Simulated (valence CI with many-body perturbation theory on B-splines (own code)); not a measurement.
## Bh XCIV: calculated level list

Method: valence CI with perturbative core correlation (CI+MBPT): four valence electrons over a frozen Dirac-Fock core [Ne], a basis of 11 s, 11 p, 10 d, 8 f, 5 g, 2 h functions for each j, with the one-electron correlation potential Σ1, the two-electron term Σ2, the three-electron term Σ3, Breit, model QED; selected CI, second order for the rest, scaled by the run's own slope (own B-spline code, finite nucleus).

No measured spectrum was set against this ion. As an estimate, large intervals hold to a few tenths of a per cent, small ones and those within an open d or f shell to about a per cent. Among the levels kept, up to 690 cm⁻¹ of a level comes from second order outside the variational space, and about a tenth of that is noise between levels of different J, which matters for small intervals.

Levels 1 to 45 of 177, with energies above the lowest level, (3s^2 3p1/2^2) J=0. "Leading %" is the weight of the configuration and term that name the level; weights of strongly mixed levels are sums over their largest components and can fall short. In the jj column 3d3/2^4 stands for four electrons in 3d with j = 3/2. Lifetimes count E1, E2, E3, M1 and M2 decay at the calculated energies, and are blank where another channel may lead or the interval is too uncertain; long ones can be off by a factor of two.

| No. | Configuration | Term | J | E (× 10³ cm⁻¹) | Leading % | Leading jj | Lifetime | g |
| --- | --- | --- | --- | --- | --- | --- | --- | --- |
| 1 | 3s2 3p2 | 3P | 0 | 0.00 | 67 | 3s^2 3p1/2^2 (100 %) |  |  |
| 2 | 3s2 3p2 | 3P | 1 | 18557 | 100 | 3s^2 3p1/2 3p3/2 (100 %) | 15.1 ps | 1.474 |
| 3 | 3s2 3p2 | 1D | 2 | 18658 | 66 | 3s^2 3p1/2 3p3/2 (100 %) | 139 ps | 1.134 |
| 4 | 3s 3p3 | 3P° | 2 | 21100 | 48 | 3s 3p1/2^2 3p3/2 (96 %) | 12.8 ps | 1.453 |
| 5 | 3s 3p3 | 1P° | 1 | 21363 | 22 | 3s 3p1/2^2 3p3/2 (68 %) | 81.3 fs | 1.020 |
| 6 | 3s2 3p 3d | 3F° | 2 | 21395 | 73 | 3s^2 3p1/2 3d3/2 (97 %) | 31.6 ps | 0.753 |
| 7 | 3s2 3p 3d | 3D° | 1 | 22113 | 34 | 3s^2 3p1/2 3d3/2 (68 %) | 5.19 fs | 0.912 |
| 8 | 3s 3p2 3d | 3D | 1 | 24007 | 49 | 3s 3p1/2^2 3d3/2 (100 %) | 6.85 ps | 0.460 |
| 9 | 3s 3p2 3d | 3D | 2 | 24112 | 30 | 3s 3p1/2^2 3d3/2 (100 %) | 6.19 ps | 1.077 |
| 10 | 3s2 3p 3d | 3P° | 2 | 25230 | 48 | 3s^2 3p1/2 3d5/2 (99 %) | 384 fs | 1.264 |
| 11 | 3s2 3p 3d | 3F° | 3 | 25267 | 46 | 3s^2 3p1/2 3d5/2 (100 %) | 459 fs | 1.081 |
| 12 | 3s 3p2 3d | 3D | 3 | 27784 | 39 | 3s 3p1/2^2 3d5/2 (100 %) | 450 fs | 1.308 |
| 13 | 3s 3p2 3d | 3D | 2 | 27982 | 27 | 3s 3p1/2^2 3d5/2 (100 %) | 423 fs | 1.030 |
| 14 | 3s2 3p2 | 3P | 2 | 37342 | 66 | 3s^2 3p3/2^2 (99 %) | 3.72 ps | 1.301 |
| 15 | 3s2 3p2 | 1S | 0 | 37604 | 66 | 3s^2 3p3/2^2 (99 %) | 4.60 ps |  |
| 16 | 3s 3p3 | 3D° | 2 | 39493 | 50 | 3s 3p1/2 3p3/2^2 (93 %) | 57.9 fs | 1.490 |
| 17 | 3s 3p3 | 3D° | 3 | 39752 | 95 | 3s 3p1/2 3p3/2^2 (95 %) | 84.8 fs | 1.288 |
| 18 | 3s 3p3 | 3P° | 0 | 39838 | 75 | 3s 3p1/2 3p3/2^2 (75 %) | 62.5 fs |  |
| 19 | 3s 3p3 | 1D° | 2 | 39990 | 44 | 3s 3p1/2 3p3/2^2 (57 %) | 28.4 fs | 1.105 |
| 20 | 3s 3p3 | 3P° | 1 | 40039 | 22 | 3s 3p1/2 3p3/2^2 (65 %) | 44.6 fs | 1.214 |
| 21 | 3s 3p3 | 3P° | 1 | 40254 | 36 | 3s 3p1/2 3p3/2^2 (99 %) | 8.14 fs | 1.301 |
| 22 | 3s2 3p 3d | 3F° | 3 | 40465 | 49 | 3s^2 3p3/2 3d3/2 (95 %) | 12.2 fs | 1.052 |
| 23 | 3s2 3p 3d | 3P° | 0 | 40635 | 75 | 3s^2 3p3/2 3d3/2 (75 %) | 7.41 fs |  |
| 24 | 3s2 3p 3d | 3P° | 1 | 40640 | 34 | 3s^2 3p3/2 3d3/2 (65 %) | 5.60 fs | 1.130 |
| 25 | 3s 3p3 | 1D° | 2 | 40668 | 33 | 3s^2 3p3/2 3d3/2 (51 %) | 4.68 fs | 1.037 |
| 26 | 3s 3p2 3d | 5F | 2 | 42196 | 36 | 3s 3p1/2 3p3/2 3d3/2 (89 %) | 325 fs | 1.065 |
| 27 | 3s 3p2 3d | 5D | 0 | 42258 | 77 | 3s 3p1/2 3p3/2 3d3/2 (97 %) | 1.61 ps |  |
| 28 | 3s 3p2 3d | 5D | 1 | 42282 | 47 | 3s 3p1/2 3p3/2 3d3/2 (100 %) | 403 fs | 1.071 |
| 29 | 3s 3p2 3d | 5F | 3 | 42357 | 39 | 3s 3p1/2 3p3/2 3d3/2 (100 %) | 347 fs | 1.090 |
| 30 | 3s 3p2 3d | 3G | 4 | 42584 | 33 | 3s 3p1/2 3p3/2 3d3/2 (99 %) | 4.04 ps | 1.110 |
| 31 | 3p4 | 3P | 2 | 42616 | 32 | 3s 3p1/2 3p3/2 3d3/2 (50 %) | 41.8 fs | 1.251 |
| 32 | 3s 3p2 3d | 3F | 2 | 42737 | 48 | 3s 3p1/2 3p3/2 3d3/2 (82 %) | 26.3 fs | 0.898 |
| 33 | 3p4 | 1S | 0 | 42826 | 35 | 3p1/2^2 3p3/2^2 (53 %) | 37.1 fs |  |
| 34 | 3s 3p2 3d | 1F | 3 | 42880 | 26 | 3s 3p1/2 3p3/2 3d3/2 (100 %) | 10.6 fs | 1.078 |
| 35 | 3s 3p2 3d | 3D | 1 | 42954 | 22 | 3s 3p1/2 3p3/2 3d3/2 (100 %) | 9.90 fs | 1.221 |
| 36 | 3s 3p2 3d | 3G | 3 | 42976 | 26 | 3s 3p1/2 3p3/2 3d3/2 (100 %) | 10.3 fs | 1.063 |
| 37 | 3s 3p2 3d | 3D | 1 | 42993 | 40 | 3s 3p1/2 3p3/2 3d3/2 (100 %) | 9.75 fs | 1.140 |
| 38 | 3s 3p2 3d | 3D | 2 | 43067 | 16 | 3s 3p1/2 3p3/2 3d3/2 (81 %) | 6.86 fs | 1.211 |
| 39 | 3s2 3d2 | 3F | 2 | 43322 | 23 | 3s 3p1/2 3p3/2 3d3/2 (47 %) | 5.13 fs | 0.983 |
| 40 | 3s 3p2 3d | 3D | 1 | 43390 | 35 | 3s 3p1/2 3p3/2 3d3/2 (100 %) | 4.99 fs | 0.994 |
| 41 | 3s2 3d2 | 3P | 0 | 43438 | 25 | 3s^2 3d3/2^2 (39 %) | 6.34 fs |  |
| 42 | 3s2 3p 3d | 3F° | 4 | 43723 | 99 | 3s^2 3p3/2 3d5/2 (99 %) | 9.34 ps | 1.221 |
| 43 | 3s2 3d2 | 3F | 2 | 43827 | 32 | 3s 3p1/2 3p3/2 3d3/2 (49 %) | 3.43 fs | 0.894 |
| 44 | 3s2 3p 3d | 1D° | 2 | 43866 | 45 | 3s^2 3p3/2 3d5/2 (99 %) | 515 fs | 1.190 |
| 45 | 3s2 3p 3d | 3D° | 3 | 44100 | 68 | 3s^2 3p3/2 3d5/2 (98 %) | 230 fs | 1.202 |

The ionisation energy to 3s2 3p 2P°_1/2 of the next ion comes out as 17022 eV (NIST: 17000 ± 400 eV (theoretical)). All 177 levels together are meant to be complete up to 67192 × 10³ cm⁻¹.

Run time: the calculation behind this needed 97 s (wall time) on one thread of Arm Neoverse V2. The host was shared, so the time is rough.
